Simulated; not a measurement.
Born–Oppenheimer molecular dynamics of CH₃OSi₂ (7 atoms, charge -1, multiplicity 1). It starts from a relaxed structure.

The calculation used an electronic-structure code, RKS PBE0/6-31G.

```yaml
ensemble: NVT, Nosé–Hoover chain
time_step: 0.5 fs
steps_asked: 400
set_temperature: 100 K
thermostat: time constant 300 fs, chain length 5
seed: 720629
```

First frame:

```xyz
7
Properties=species:S:1:pos:R:3
C -1.016 1.519 -0.299
Si -0.084 0.476 0.801
Si -0.072 -1.907 0.696
O 1.625 -2.294 0.260
H -1.153 2.580 -0.079
H -1.452 1.200 -1.247
H 2.151 -1.574 -0.131
```

(1) What does the run give?

(2) What happens to the structure?

(3) How do temperature and energy run in time?

## Answers

(1) All steps were run.

- steps done: 400
- time covered: 200 fs
- mean temperature over the second half: 187 K
- spread of the potential energy over the second half: 2.8 meV per atom
- mean potential energy of the second half above the start: -7.6 meV per atom

The conserved energy stayed within 0.047 meV per atom of its start (net change 0.013 meV per atom), so the integration is sound. The mean temperature of the second half is 87 % above the set value. A run of 0.2 ps of so small a system gives no equilibrium averages. Limits of this set-up: no polarisation functions, an anion without diffuse functions.

(2) The same pairs are bonded in the first frame and the last. Pairs count as bonded within 1.25 times the sum of covalent radii (0.12 Å more for H–H). Another seed would give other details.

(3) 
| time (fs) | T (K) | potential energy less start (eV) | conserved less start (meV/atom) |
| --- | --- | --- | --- |
| 0 | 100 | 0.000 | 0.00 |
| 10 | 58 | 0.027 | 0.01 |
| 20 | 72 | 0.019 | 0.02 |
| 30 | 49 | 0.033 | 0.03 |
| 40 | 50 | 0.033 | 0.04 |
| 50 | 67 | 0.022 | 0.04 |
| 60 | 52 | 0.032 | 0.03 |
| 70 | 84 | 0.011 | 0.02 |
| 80 | 73 | 0.019 | 0.02 |
| 90 | 92 | 0.007 | 0.02 |
| 100 | 118 | -0.010 | 0.03 |
| 110 | 121 | -0.011 | 0.03 |
| 120 | 168 | -0.041 | 0.03 |
| 130 | 176 | -0.045 | 0.02 |
| 140 | 213 | -0.069 | 0.01 |
| 150 | 216 | -0.071 | 0.01 |
| 160 | 205 | -0.064 | 0.02 |
| 170 | 210 | -0.068 | 0.03 |
| 180 | 173 | -0.045 | 0.04 |
| 190 | 211 | -0.070 | 0.03 |
| 200 | 199 | -0.064 | 0.01 |

Run time: 7.7 min on 1 thread of Arm Neoverse V2, with other jobs on the host, peak memory 0.096 GiB.
